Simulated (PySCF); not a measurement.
Isomers of C6H10ClFSi, mass 164.022 u with the commonest isotopes. Method used: PBE0/pcSseg-1 in PySCF (dipole) on a GFN2-xTB geometry, gas phase. One conformer each, none proved a minimum here; rigid rotors.

Question: Order these by rotational constant C, largest first.
A. `[CH:1]#[C:2][CH2:3][CH2:4][C@H:5]([Cl:6])[SiH2:7][CH2:8][F:9]` with C2–C3–C4–C5 178°, C3–C4–C5–Cl6 -176°, C4–C5–Si7–C8 166°, C5–Si7–C8–F9 168°
B. `[CH2:1]=[CH:2][C:3](=[CH2:4])[SiH2:5][C@@H:6]([Cl:7])[CH2:8][F:9]` with C1–C2–C3–C4 179°, C2–C3–Si5–C6 -83°, C3–Si5–C6–Cl7 -56°, Si5–C6–C8–F9 61°
C. `[CH3:1][CH2:2][C@@H:3]1[CH:4]=[C:5]([Cl:6])[CH2:7][Si@@H:8]1[F:9]` with C1–C2–C3–C4 -67°
D. `[CH:1]#[C:2][CH2:3][C@@:4]([F:5])([CH2:6][Cl:7])[SiH2:8][CH3:9]` with C2–C3–C4–F5 -58°, C3–C4–C6–Cl7 77°, C3–C4–Si8–C9 -171°
E. `[CH2:1]=[CH:2][C@:3]1([F:4])[CH2:5][Si@H:6]([CH2:7][Cl:8])[CH2:9]1` with C1–C2–C3–F4 1°, C5–Si6–C7–Cl8 79°
F. `[F:1][C@@H:2]1[CH:3]=[CH:4][C@@H:5]([CH2:6][CH2:7][Cl:8])[SiH2:9]1` with C4–C5–C6–C7 46°, C5–C6–C7–Cl8 61°, F1–C2–C3–C4 -129°, C3–C4–C5–C6 -118°, C4–C5–Si9–C2 -11°, F1–C2–Si9–C5 130°
G. `[CH3:1][C:2]1=[CH:3][SiH2:4][C@@H:5]([F:6])[C@H:7]([Cl:8])[CH2:9]1` with C2–C3–Si4–C5 0°, C3–Si4–C5–F6 -91°, Si4–C5–C7–Cl8 62°, C5–C7–C9–C2 64°
H. `[CH3:1][CH2:2][C@@H:3]1[CH:4]=[C:5]([Cl:6])[CH2:7][Si@H:8]1[F:9]` with C1–C2–C3–C4 -68°

Answer: G (893.6 MHz), F (802.2 MHz), B (701.7 MHz), D (666.7 MHz), C (566.5 MHz), H (551.6 MHz), E (511.8 MHz), A (406.9 MHz).

Question: Order these by out-of-plane moment Σ m c² = (Ia + Ib − Ic)/2, smallest first.
A. `[F:1][C@@H:2]1[CH:3]=[CH:4][C@@H:5]([CH2:6][CH2:7][Cl:8])[SiH2:9]1` with C4–C5–C6–C7 46°, C5–C6–C7–Cl8 61°, F1–C2–C3–C4 -129°, C3–C4–C5–C6 -118°, C4–C5–Si9–C2 -11°, F1–C2–Si9–C5 130°
B. `[CH:1]#[C:2][CH2:3][CH2:4][C@H:5]([Cl:6])[SiH2:7][CH2:8][F:9]` with C2–C3–C4–C5 178°, C3–C4–C5–Cl6 -176°, C4–C5–Si7–C8 166°, C5–Si7–C8–F9 168°
C. `[CH3:1][C:2]1=[CH:3][SiH2:4][C@@H:5]([F:6])[C@H:7]([Cl:8])[CH2:9]1` with C2–C3–Si4–C5 0°, C3–Si4–C5–F6 -91°, Si4–C5–C7–Cl8 62°, C5–C7–C9–C2 64°
D. `[CH2:1]=[CH:2][C:3](=[CH2:4])[SiH2:5][C@@H:6]([Cl:7])[CH2:8][F:9]` with C1–C2–C3–C4 179°, C2–C3–Si5–C6 -83°, C3–Si5–C6–Cl7 -56°, Si5–C6–C8–F9 61°
E. `[CH3:1][CH2:2][C@@H:3]1[CH:4]=[C:5]([Cl:6])[CH2:7][Si@@H:8]1[F:9]` with C1–C2–C3–C4 -67°
F. `[CH2:1]=[CH:2][C@:3]1([F:4])[CH2:5][Si@H:6]([CH2:7][Cl:8])[CH2:9]1` with C1–C2–C3–F4 1°, C5–Si6–C7–Cl8 79°
G. `[CH:1]#[C:2][CH2:3][C@@:4]([F:5])([CH2:6][Cl:7])[SiH2:8][CH3:9]` with C2–C3–C4–F5 -58°, C3–C4–C6–Cl7 77°, C3–C4–Si8–C9 -171°
H. `[CH3:1][CH2:2][C@@H:3]1[CH:4]=[C:5]([Cl:6])[CH2:7][Si@H:8]1[F:9]` with C1–C2–C3–C4 -68°

Answer: B (20.21 u·Å²), H (35.57 u·Å²), E (38.56 u·Å²), F (67.46 u·Å²), G (78.03 u·Å²), D (94.77 u·Å²), A (114.45 u·Å²), C (145.43 u·Å²).

Question: Order these by dipole moment, largest first.
A. `[CH:1]#[C:2][CH2:3][C@@:4]([F:5])([CH2:6][Cl:7])[SiH2:8][CH3:9]` with C2–C3–C4–F5 -58°, C3–C4–C6–Cl7 77°, C3–C4–Si8–C9 -171°
B. `[CH3:1][CH2:2][C@@H:3]1[CH:4]=[C:5]([Cl:6])[CH2:7][Si@H:8]1[F:9]` with C1–C2–C3–C4 -68°
C. `[CH3:1][C:2]1=[CH:3][SiH2:4][C@@H:5]([F:6])[C@H:7]([Cl:8])[CH2:9]1` with C2–C3–Si4–C5 0°, C3–Si4–C5–F6 -91°, Si4–C5–C7–Cl8 62°, C5–C7–C9–C2 64°
D. `[F:1][C@@H:2]1[CH:3]=[CH:4][C@@H:5]([CH2:6][CH2:7][Cl:8])[SiH2:9]1` with C4–C5–C6–C7 46°, C5–C6–C7–Cl8 61°, F1–C2–C3–C4 -129°, C3–C4–C5–C6 -118°, C4–C5–Si9–C2 -11°, F1–C2–Si9–C5 130°
E. `[CH:1]#[C:2][CH2:3][CH2:4][C@H:5]([Cl:6])[SiH2:7][CH2:8][F:9]` with C2–C3–C4–C5 178°, C3–C4–C5–Cl6 -176°, C4–C5–Si7–C8 166°, C5–Si7–C8–F9 168°

Answer: D (3.73 D), B (1.94 D), E (1.77 D), C (1.37 D), A (0.58 D).

```json
{"SMILES": "CC[C@@H]1C=C(Cl)C[Si@H]1F", "point group": "C1", "Ia (u·Å²)": "397.55", "Ib (u·Å²)": "589.80", "Ic (u·Å²)": "916.21", "κ": "-0.15", "μa (D)": "1.33", "μb (D)": "0.88", "μc (D)": "1.11"}
{"SMILES": "C#CCC[C@H](Cl)[SiH2]CF", "point group": "C1", "Ia (u·Å²)": "273.08", "Ib (u·Å²)": "1009.28", "Ic (u·Å²)": "1241.94", "κ": "-0.87", "μa (D)": "1.48", "μb (D)": "0.02", "μc (D)": "0.97"}
{"SMILES": "C=C[C@]1(F)C[Si@H](CCl)C1", "point group": "C1", "Ia (u·Å²)": "203.15", "Ib (u·Å²)": "919.32", "Ic (u·Å²)": "987.55", "κ": "-0.96", "μa (D)": "0.04", "μb (D)": "0.47", "μc (D)": "1.75"}
{"SMILES": "CC[C@@H]1C=C(Cl)C[Si@@H]1F", "point group": "C1", "Ia (u·Å²)": "353.92", "Ib (u·Å²)": "615.30", "Ic (u·Å²)": "892.10", "κ": "-0.41", "μa (D)": "1.00", "μb (D)": "0.30", "μc (D)": "1.31"}
{"SMILES": "C#CC[C@@](F)(CCl)[SiH2]C", "point group": "C1", "Ia (u·Å²)": "329.93", "Ib (u·Å²)": "584.21", "Ic (u·Å²)": "758.08", "κ": "-0.54", "μa (D)": "0.58", "μb (D)": "0.02", "μc (D)": "0.04"}
{"SMILES": "CC1=C[SiH2][C@@H](F)[C@H](Cl)C1", "point group": "C1", "Ia (u·Å²)": "382.32", "Ib (u·Å²)": "474.07", "Ic (u·Å²)": "565.54", "κ": "-0.19", "μa (D)": "1.25", "μb (D)": "0.04", "μc (D)": "0.55"}
{"SMILES": "C=CC(=C)[SiH2][C@@H](Cl)CF", "point group": "C1", "Ia (u·Å²)": "406.67", "Ib (u·Å²)": "503.07", "Ic (u·Å²)": "720.20", "κ": "0.12", "μa (D)": "0.60", "μb (D)": "0.26", "μc (D)": "0.19"}
{"SMILES": "F[C@@H]1C=C[C@@H](CCCl)[SiH2]1", "point group": "C1", "Ia (u·Å²)": "288.95", "Ib (u·Å²)": "569.95", "Ic (u·Å²)": "630.00", "κ": "-0.82", "μa (D)": "3.04", "μb (D)": "2.11", "μc (D)": "0.51"}
```

Run times: 8 timed runs behind this (PBE0/pcSseg-1 NMR shielding; inputs of 19 atoms) took 52 s to 1.7 min of wall time each (median 82 s), on one thread of various Arm Neoverse processors. The hosts were shared, so the times are rough.
